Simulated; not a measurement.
Species: C3H5N, SMILES `C=C=NC` with one electron removed (charge 1, multiplicity 2), formula C3H5N.

Question: How many basis functions does frozen-core CCSD(T)/cc-pVTZ // PBE0-D4/def2-TZVP use, how many core orbitals are frozen, and how many electrons are correlated?

Answer: 190 basis functions and 4 frozen orbitals, which leaves 21 correlated electrons. Core time is of the order of minutes.
